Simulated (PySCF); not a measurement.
Electrostatic solvation of a mixed set.

Level: PBE0/pcSseg-1 in PySCF, non-relativistic, each on one gas-phase PBE0-D3(BJ)/def2-SVP geometry that isn't relaxed in the solvent. The solvent is an IEF-PCM continuum (cavity from Bondi-type radii × 1.2). The model holds no explicit solvent molecules, cavitation or dispersion.

Problem. Order them by E(solvent) − E(gas) in chloroform (ε = 4.711), most negative first (kcal/mol).
A. `[CH3:1][CH:2]([CH3:3])[O:4][B:5]1[O:6][CH2:7][CH2:8][O:9]1` with C1–C2–O4–B5 154°, C2–O4–B5–O6 -2°
B. `[CH3:1][S:2](=[O:3])(=[O:4])[c:5]1[cH:6][cH:7][cH:8][s:9]1` with C1–S2–C5–C6 96°
C. `[CH3:1][CH2:2][C@H:3]1[CH2:4][CH2:5][O:6][B:7]([OH:8])[O:9]1` with C1–C2–C3–C4 180°, O6–B7–O8–H 0°, C2–C3–C4–C5 175°, C3–C4–C5–O6 -53°, C4–C5–O6–B7 28°, C5–O6–B7–O8 180°
D. `Cc1ccccc1F`

Solution. B (-7.7), C (-5.1), A (-4.3), D (-2.2).

```tsv
SMILES	charge	ΔE (kcal/mol)	polarisation term (kcal/mol)	HOMO shift (eV)	dipole gas (D)	dipole solvent (D)	atoms
CS(=O)(=O)c1cccs1	0	-7.7	-8.6	+0.14	4.99	6.01	15
CC[C@H]1CCOB(O)O1	0	-5.1	-5.7	+0.01	2.98	3.66	20
CC(C)OB1OCCO1	0	-4.3	-4.7	+0.01	2.26	2.70	20
Cc1ccccc1F	0	-2.2	-2.4	-0.01	1.15	1.39	15
```

The polarisation term is half the interaction of the solute with the induced surface charges.

Run times: 8 timed runs behind this (PBE0/pcSseg-1 NMR shielding; inputs of 15 to 20 atoms) took 20 to 80 s of wall time each (median 40 s), on one thread of Arm Neoverse V1 or Intel Xeon at 2.7 GHz (where recorded). Some hosts were shared, so the times are rough.
